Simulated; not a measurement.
All-electron atom: Th in [Rn] 6d2 7s2. Calculated with a radial shooting solver on a logarithmic mesh with Libxc functionals: Dirac Kohn-Sham, BLYP, spin-unpolarised, spherical densities, finite nucleus; open shells fill j = l - 1/2 first; Fermi nuclear charge, rms radius 5.7848 fm.

Normalised radial functions P(r) = r R(r) (large component), r in bohr:

r	6d3/2	6d5/2
0.0006567	0.0000	0.0000
0.0007707	0.0000	0.0000
0.0009044	0.0000	0.0000
0.001061	0.0000	0.0000
0.001246	0.0000	0.0000
0.001462	0.0000	0.0000
0.001715	0.0001	0.0000
0.002013	0.0001	0.0000
0.002362	0.0001	0.0000
0.002772	0.0002	0.0001
0.003253	0.0002	0.0001
0.003817	0.0003	0.0002
0.00448	0.0005	0.0002
0.005257	0.0007	0.0004
0.006169	0.0010	0.0006
0.007239	0.0015	0.0009
0.008496	0.0022	0.0014
0.00997	0.0033	0.0022
0.0117	0.0048	0.0033
0.01373	0.0069	0.0050
0.01611	0.0100	0.0074
0.01891	0.0142	0.0109
0.02219	0.0201	0.0159
0.02604	0.0280	0.0226
0.03056	0.0383	0.0317
0.03586	0.0513	0.0434
0.04208	0.0669	0.0578
0.04938	0.0846	0.0745
0.05795	0.1027	0.0922
0.068	0.1186	0.1087
0.0798	0.1283	0.1202
0.0929	0.1271	0.1222
0.109	0.1102	0.1101
0.1279	0.0737	0.0795
0.1501	0.0179	0.0296
0.1762	-0.0509	-0.0345
0.2068	-0.1194	-0.1015
0.2426	-0.1691	-0.1540
0.2847	-0.1810	-0.1735
0.3341	-0.1428	-0.1463
0.3921	-0.0553	-0.0708
0.4601	0.0642	0.0393
0.54	0.1845	0.1563
0.6337	0.2691	0.2457
0.7436	0.2868	0.2761
0.8727	0.2233	0.2305
1.024	0.0862	0.1123
1.202	-0.0975	-0.0559
1.41	-0.2911	-0.2410
1.655	-0.4583	-0.4081
1.942	-0.5725	-0.5301
2.279	-0.6220	-0.5932
2.675	-0.6110	-0.5981
3.139	-0.5532	-0.5558
3.683	-0.4661	-0.4813
4.322	-0.3666	-0.3899
5.072	-0.2685	-0.2952
5.952	-0.1822	-0.2079
6.985	-0.1134	-0.1351
8.197	-0.0640	-0.0801
9.619	-0.0324	-0.0429
11.29	-0.0145	-0.0205
13.25	-0.0056	-0.0086

6d3/2: eigenvalue -3.068 eV, 3 radial nodes at r = 0.157, 0.424, 1.11 bohr, <r> = 3.10 bohr, 90 % of the charge inside 4.82 bohr. 6d5/2 (empty): eigenvalue -2.561 eV, 3 radial nodes at r = 0.162, 0.436, 1.14 bohr, <r> = 3.28 bohr, 90 % of the charge inside 5.15 bohr.

The calculation behind this took 0.19 s of wall time on one thread (processor not recorded).
